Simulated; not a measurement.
Born–Oppenheimer molecular dynamics of H7N3Si (11 atoms, charge 0, multiplicity 1). It starts from a relaxed structure.

All numbers below come from RKS PBE0/STO-3G.

```yaml
ensemble: NVE (velocity Verlet)
time_step: 0.5 fs
steps_asked: 250
starting_velocities_drawn_for: 500 K
seed: 823224
```

First frame:

```xyz
11
Properties=species:S:1:pos:R:3
Si 0.032 -0.020 0.007
H 0.127 -0.082 1.445
N 1.652 0.269 -0.642
H 2.321 -0.424 -0.234
H 1.683 0.064 -1.667
N -1.059 1.306 -0.419
H -0.966 1.550 -1.433
H -0.754 2.180 0.070
N -0.609 -1.564 -0.574
H -1.481 -1.800 -0.045
H -0.940 -1.477 -1.563
```

(1) What does the run give?

(2) What happens to the structure?

(3) How do temperature and energy run in time?

Results:

(1) The run went to its last step.

```json
{"steps done": "250", "time covered": "125 fs", "mean temperature over the second half": "245 K", "spread of the potential energy over the second half": "9.7 meV per atom", "mean potential energy of the second half above the start": "27.4 meV per atom"}
```

The conserved energy stayed within 0.88 meV per atom of its start (net change 0.36 meV per atom), so the integration is sound. Over the second half the temperature averaged 0.49 of the 500 K drawn at the start: a run that starts near a minimum puts about half its kinetic energy into the potential. A run of 0.12 ps of so small a system gives no equilibrium averages. Limits of this set-up: minimal basis.

(2) The same pairs are bonded in the first frame and the last. Pairs count as bonded within 1.25 times the sum of covalent radii (0.12 Å more for H–H). The details hang on the random start.

(3) 
```tsv
time (fs)	T (K)	potential energy less start (eV)	conserved less start (meV/atom)
0	500	0.000	0.00
10	181	0.377	0.54
20	133	0.434	0.71
30	356	0.170	0.26
40	126	0.442	0.64
50	304	0.232	0.33
60	249	0.297	0.48
70	228	0.320	0.37
80	318	0.215	0.31
90	95	0.480	0.88
100	364	0.160	0.14
110	261	0.281	0.33
120	168	0.393	0.63
```

Time of the run: 6.1 min on 1 thread of Arm Neoverse V2 (shared host), peak memory 0.087 GiB.
